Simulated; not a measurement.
Reactions of C$_{2}$H$_{6}$BClSi, SMILES `CC1[SiH2]B1Cl`.

Calculated with an electronic-structure code (gas phase, PBE0-D4/def2-TZVP geometries, no zero-point term in ΔE). CCSD(T)/CBS adds triple-zeta CCSD(T) − MP2 to the extrapolated MP2 energy (def2 sets, frozen cores). This one scheme is used for every species, atoms too. DFT in def2-TZVPP. No spin–orbit coupling; open shells (•) take unrestricted orbitals. Spin–orbit coupling would lower the free atoms: a little for B, C, Cl, Si. Bonds to Br are less sure, by a few kJ/mol each and by 10 to 20 or more in all where they break to atoms, as the def2 sets lack core-valence functions. Scalar relativity is left out up to krypton. One conformer a species, not always the lowest.

```json
{"reaction": "`CC1[SiH2]B1Cl` + `NC[SiH2]Cl` → `CNC[SiH2]Cl` + `ClB1C[SiH2]1`", "HF/CBS(def2) (kcal/mol)": "6.3", "PBE-D4 (kcal/mol)": "8.0"}
{"reaction": "`CC1[SiH2]B1Cl` + H₂ → `CC1B[SiH2]1` + HCl", "HF/CBS(def2) (kcal/mol)": "11.7", "PBE-D4 (kcal/mol)": "16.6"}
{"reaction": "`CC1[SiH2]B1Cl` + HBr → `ClB1[SiH2]C1Br` + CH₄", "HF/CBS(def2) (kcal/mol)": "2.7", "PBE-D4 (kcal/mol)": "0.8"}
{"reaction": "`CC1[SiH2]B1Cl` → `B[C@H]1C[Si@H]1Cl`", "HF/CBS(def2) (kcal/mol)": "-20.6", "PBE-D4 (kcal/mol)": "-12.6"}
{"reaction": "`CC1[SiH2]B1Cl` → `ClB1C[SiH2]1` + `[CH2]` (triplet)", "HF/CBS(def2) (kcal/mol)": "67.4", "PBE-D4 (kcal/mol)": "106.2"}
{"reaction": "`CC1[SiH2]B1Cl` → B• + 2 C• + Cl• + 6 H• + Si•", "HF/CBS(def2) (kcal/mol)": "710.0", "PBE-D4 (kcal/mol)": "968.2"}
{"reaction": "`CC1[SiH2]B1Cl` + H–F → `CC1[SiH2]B1F` + HCl", "HF/CBS(def2) (kcal/mol)": "-12.5", "PBE-D4 (kcal/mol)": "-6.7"}
{"reaction": "`CC1[SiH2]B1Cl` → `Cl[SiH]1CBC1`", "HF/CBS(def2) (kcal/mol)": "-46.6", "PBE-D4 (kcal/mol)": "-36.9"}
{"reaction": "`CC1[SiH2]B1Cl` + H₂O → `CC1[SiH2]B1O` + HCl", "HF/CBS(def2) (kcal/mol)": "-11.5", "PBE-D4 (kcal/mol)": "-7.2"}
{"reaction": "`CC1[SiH2]B1Cl` + `C=C(C)F` → `CC1B[SiH2]1` + `C=C(F)CCl`", "HF/CBS(def2) (kcal/mol)": "38.4", "PBE-D4 (kcal/mol)": "37.5"}
```

(1) Give the CCSD(T)/CBS values in the same order. (An estimate is asked.)

Largest T1 diagnostic: 0.014, for B•.

## Answers

(1) The program gave: 8.3, 14.8, 2.1, -16.8, 104.3, 943.8, -6.3, -42.0, -6.8, 37.3 kcal/mol.

Wall times of runs on species here (2 to 13 atoms): PBE-D4/def2-TZVPP single point (19 runs), 0.1 to 12 s each; PBE0-D4/def2-TZVPP single point (19 runs), 0.05 to 12 s each; PBE0-D4/def2-TZVP relaxation (19 runs), 0.15 s to 2.5 min each; PBE0-D4/def2-TZVP vibrational analysis (14 runs), 0.15 s to 6.2 min each; CCSD(T)/def2-TZVPP single point (19 runs), 0.1 s to 8.8 min each. They ran on 2 to 4 threads of various AMD EPYC, Arm Neoverse and Intel Xeon processors (where recorded). Some hosts were shared with other jobs. The program was a development build.
